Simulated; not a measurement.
System: SiP2H5, charge 0, doublet. SiP2H5 (SMILES [PH][SiH2]P, doublet).
B3LYP-D3(BJ)/def2-TZVP minimum from the program:
```
Si
H 1 1.4819
H 1 1.4835 2 108.91
P 1 2.2466 2 109.48 3 123.63
H 4 1.4244 1 91.49 2 -169.78
P 1 2.2764 2 106.95 3 -115.26
H 6 1.4188 1 94.60 2 -75.17
H 6 1.4190 7 93.83 1 94.89
```
Charge 0, spin multiplicity 2.

Total energies in cc-pV(D+d)Z, 19 correlated electrons, 15 frozen orbitals. Radicals and triplets start from unrestricted determinants; spin-orbit coupling is neglected. Cores are frozen in correlated methods. No relativity.

```json
[
 {"method": "HF", "program": "unnamed code", "energy (Eh)": "-973.31970", "minus CCSDT(Q) (mEh)": "402.80"},
 {"method": "MP2", "program": "unnamed code", "energy (Eh)": "-973.64504", "minus CCSDT(Q) (mEh)": "77.46"},
 {"method": "CCSD", "program": "unnamed code", "energy (Eh)": "-973.70788", "minus CCSDT(Q) (mEh)": "14.62"},
 {"method": "CCSD(T)", "program": "unnamed code", "energy (Eh)": "-973.71997", "minus CCSDT(Q) (mEh)": "2.53"},
 {"method": "CCSDT(Q)", "program": "unnamed code", "energy (Eh)": "-973.72250", "minus CCSDT(Q) (mEh)": "0.00"}
]
```

Rough core times of the program's runs on a shared machine: CCSD(T) 40 s, CCSDT(Q) 80 min.
